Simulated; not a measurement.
Program: an electronic-structure code.

input.yaml

```yaml
crystal:
  periodic: [false, false, false]
  atoms:
    - { symbol: O, position_ang: [-1.245768, 0.272954, -0.175816] }
    - { symbol: Si, position_ang: [-0.046257, 1.2634, -0.812179] }
    - { symbol: Al, position_ang: [1.623896, -0.276357, 0.155452] }
    - { symbol: Ge, position_ang: [-0.634786, -1.183256, 0.757225] }
    - { symbol: H, position_ang: [-0.149847, 1.371908, -2.304008] }
    - { symbol: H, position_ang: [-0.133974, 2.659657, -0.272641] }
    - { symbol: H, position_ang: [3.161026, -0.635062, 0.365384] }
    - { symbol: H, position_ang: [-1.252854, -2.434187, 0.088516] }
    - { symbol: H, position_ang: [-1.232934, -1.085357, 2.180867] }
magnetization:
  spin_polarized: true
  initial_magnetization: 1
basis:
  gaussian: { orbitals: def2-SVP }
hamiltonian:
  xc: pbe0
neb:
  order_check: false
  images: 9
  f_tol: 0.05
  max_iterations: 8
  final_atoms:
    - { symbol: O, position_ang: [-1.0016215, 0.45763215, -0.52190431] }
    - { symbol: Si, position_ang: [0.50485493, 1.47927305, -1.19044842] }
    - { symbol: Al, position_ang: [1.80018986, -0.00366044, 0.25964261] }
    - { symbol: Ge, position_ang: [-0.48279109, -1.07277636, 0.54455966] }
    - { symbol: H, position_ang: [-1.71667901, 0.35594351, -1.16240284] }
    - { symbol: H, position_ang: [0.37468982, 2.59893487, -0.15932403] }
    - { symbol: H, position_ang: [3.15303387, -0.70712359, 0.7296016] }
    - { symbol: H, position_ang: [-1.10920847, -2.23782489, -0.27796035] }
    - { symbol: H, position_ang: [-1.43396639, -0.91669829, 1.76103607] }
  initial_path:
    images:
      - { positions_ang: [[-1.245768, 0.272954, -0.175816], [-0.046257, 1.2634, -0.812179], [1.623896, -0.276357, 0.155452], [-0.634786, -1.183256, 0.757225], [-0.149847, 1.371908, -2.304008], [-0.133974, 2.659657, -0.272641], [3.161026, -0.635062, 0.365384], [-1.252854, -2.434187, 0.088516], [-1.232934, -1.085357, 2.180867]] }
      - { positions_ang: [[-1.23992253, 0.27811962, -0.24644017], [-7.846e-05, 1.26102955, -0.80881432], [1.60690614, -0.24445496, 0.21999602], [-0.62955234, -1.13630792, 0.71719646], [-0.26564184, 1.26425879, -2.15769707], [-0.09558502, 2.65167865, -0.26350916], [3.12678979, -0.6735363, 0.32775721], [-1.16061903, -2.41523698, 0.05059568], [-1.25379473, -1.03185044, 2.14371536]] }
      - { positions_ang: [[-1.23407705, 0.28328524, -0.31706434], [0.04610009, 1.25865909, -0.80544964], [1.58991629, -0.21255292, 0.28454004], [-0.62431869, -1.08935983, 0.67716791], [-0.38143667, 1.15660957, -2.01138615], [-0.05719603, 2.6437003, -0.25437733], [3.09255358, -0.7120106, 0.29013042], [-1.06838406, -2.39628696, 0.01267537], [-1.27465546, -0.97834389, 2.10656372]] }
      - { positions_ang: [[-1.22823158, 0.28845086, -0.38768852], [0.09227863, 1.25628864, -0.80208496], [1.57292643, -0.18065088, 0.34908406], [-0.61908503, -1.04241175, 0.63713937], [-0.49723151, 1.04896036, -1.86507522], [-0.01880705, 2.63572194, -0.24524549], [3.05831738, -0.7504849, 0.25250363], [-0.97614909, -2.37733694, -0.02524495], [-1.29551619, -0.92483733, 2.06941207]] }
      - { positions_ang: [[-1.2223861, 0.29361647, -0.45831269], [0.13845717, 1.25391819, -0.79872028], [1.55593658, -0.14874883, 0.41362808], [-0.61385138, -0.99546367, 0.59711082], [-0.61302635, 0.94131115, -1.71876429], [0.01958193, 2.62774359, -0.23611365], [3.02408117, -0.7889592, 0.21487684], [-0.88391411, -2.35838692, -0.06316526], [-1.31637691, -0.87133078, 2.03226043]] }
      - { positions_ang: [[-1.21654063, 0.29878209, -0.52893686], [0.18463572, 1.25154774, -0.7953556], [1.53894672, -0.11684679, 0.4781721], [-0.60861772, -0.94851558, 0.55708228], [-0.72882118, 0.83366193, -1.57245336], [0.05797092, 2.61976524, -0.22698181], [2.98984496, -0.8274335, 0.17725005], [-0.79167914, -2.33943691, -0.10108558], [-1.33723764, -0.81782422, 1.99510879]] }
      - { positions_ang: [[-1.1735568, 0.3305521, -0.52753035], [0.24867956, 1.2970928, -0.87437417], [1.59119535, -0.09420952, 0.4344662], [-0.5834524, -0.97336774, 0.55457776], [-0.92639275, 0.73811825, -1.49044326], [0.1213147, 2.61559916, -0.21345026], [3.02248274, -0.80337152, 0.28772036], [-0.85518501, -2.3191145, -0.13646053], [-1.35658339, -0.83759904, 1.94829424]] }
      - { positions_ang: [[-1.13057298, 0.36232211, -0.52612384], [0.3127234, 1.34263786, -0.95339273], [1.64344398, -0.07157225, 0.3907603], [-0.55828707, -0.99821989, 0.55207323], [-1.12396431, 0.64257457, -1.40843315], [0.18465848, 2.61143309, -0.1999187], [3.05512052, -0.77930954, 0.39819067], [-0.91869087, -2.2987921, -0.17183549], [-1.37592914, -0.85737385, 1.9014797]] }
      - { positions_ang: [[-1.08758915, 0.39409213, -0.52471733], [0.37676724, 1.38818293, -1.03241129], [1.6956926, -0.04893498, 0.34705441], [-0.53312174, -1.02307205, 0.54956871], [-1.32153588, 0.54703088, -1.32642305], [0.24800226, 2.60726702, -0.18638714], [3.0877583, -0.75524756, 0.50866098], [-0.98219674, -2.2784697, -0.20721044], [-1.39527489, -0.87714866, 1.85466516]] }
      - { positions_ang: [[-1.04460532, 0.42586214, -0.52331082], [0.44081109, 1.43372799, -1.11142986], [1.74794123, -0.02629771, 0.30334851], [-0.50795642, -1.04792421, 0.54706418], [-1.51910745, 0.4514872, -1.24441294], [0.31134604, 2.60310094, -0.17285559], [3.12039609, -0.73118557, 0.61913129], [-1.04570261, -2.25814729, -0.24258539], [-1.41462064, -0.89692348, 1.80785062]] }
      - { positions_ang: [[-1.0016215, 0.45763215, -0.52190431], [0.50485493, 1.47927305, -1.19044842], [1.80018986, -0.00366044, 0.25964261], [-0.48279109, -1.07277636, 0.54455966], [-1.71667901, 0.35594351, -1.16240284], [0.37468982, 2.59893487, -0.15932403], [3.15303387, -0.70712359, 0.7296016], [-1.10920847, -2.23782489, -0.27796035], [-1.43396639, -0.91669829, 1.76103607]] }
```

Command:

```bash
$ dft run input.yaml --threads 2 --pin off --max-ram 3072MiB --backend cpu --events-out ev --progress --plain --runs-dir out
```

Q: Does this input run?

A: The program refused the input.

```
Error: a molecule whose nuclei and cores have a total charge of 72 cannot have a net charge of 0 together with 1 unpaired electrons
```

Timing: the PBE0/def2-SVP path search behind this (9 atoms in its input) lasted 0.04 s of wall time on 2 threads of AMD EPYC 7R43 (Zen 3), with a peak memory of 0.05 GiB. The host was shared, and the program was a development build.
